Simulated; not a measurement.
Cost and result up the ladder for Ru(C6H6)Cl2(py) (C11H11Cl2NRu) (26 atoms). Total charge 0; singlet. Geometry: PBE-D4/def2-SVP.

```xyz
26

Ru    0.686   -0.437    0.896
C    -1.415   -0.896    1.066
C    -0.728   -2.122    0.773
C     0.401   -2.476    1.573
C     0.795   -1.679    2.698
C     0.075   -0.475    2.976
C    -1.060   -0.089    2.195
H    -2.201   -0.542    0.378
H    -0.988   -2.713   -0.118
H     1.036   -3.319    1.263
H     1.713   -1.917    3.253
H     0.461    0.217    3.740
H    -1.570    0.866    2.385
Cl    2.556   -1.262   -0.332
Cl    1.983    1.480    1.465
N     0.250    0.621   -0.870
C    -0.110    1.924   -0.817
C    -0.496    2.629   -1.962
C    -0.501    1.972   -3.200
C    -0.106    0.628   -3.248
C     0.269   -0.016   -2.064
H    -0.035    2.394    0.175
H    -0.778    3.687   -1.872
H    -0.800    2.503   -4.117
H    -0.074    0.072   -4.196
H     0.638   -1.052   -2.041
```

The program on 2 threads of AMD EPYC 7R13 on a shared host and a share (18 GiB) of an NVIDIA H100 80GB HBM3. Times are rough, and most runs start from the orbitals of an earlier one. No level here is sound enough to serve as a yardstick. Binding counts from free atoms at the same level (Ru quintet, C triplet, H doublet, Cl doublet, N quartet; other spins of the atoms weren't run), without zero-point energy or a counterpoise term.

In the def2 sets Ru takes a core potential; there is no spin–orbit coupling. LC-ωPBE has ω = 0.4 bohr⁻¹. B3LYP takes the VWN-RPA correlation. Single mean-field runs in def2-TZVP are fitted with def2-universal-jkfit.

Run but left out: B2PLYP/def2-TZVP (restricted singlet, unstable in another Hartree–Fock run and untested here); MP2/def2-TZVP, CCSD(T)/def2-SVP (restricted singlet, unstable towards broken spin symmetry).

| level | functions | binding energy per atom (eV) | remarks |
| --- | --- | --- | --- |
| PBE-D4/def2-TZVP | 552 | 4.97 | – |
| r2SCAN-D4/def2-TZVP (with forces) | 552 | 4.81 | restricted SCF unstable in HF |
| PBE-D4/def2-SVP | 290 | 5.04 | restricted SCF unstable in HF |
| PBE0-D4/def2-TZVP | 552 | 4.83 | restricted SCF unstable in HF |
| PBE0-D4/def2-SVP | 290 | 4.90 | restricted SCF unstable in HF |
| LC-ωPBE/def2-TZVP | 552 | 4.74 | restricted SCF unstable in HF |
| B3LYP-D4/def2-TZVP (with forces) | 552 | 4.74 | restricted SCF unstable in HF |

Estimate how long each takes.

PBE-D4/def2-TZVP 3.3 s; PBE-D4/def2-SVP 3.5 s; LC-ωPBE/def2-TZVP 5.5 s; PBE0-D4/def2-TZVP 6 s; PBE0-D4/def2-SVP 6.5 s; r2SCAN-D4/def2-TZVP (with forces) 7 s; B3LYP-D4/def2-TZVP (with forces) 7 s. On shared hardware such times vary by a factor of up to 3.
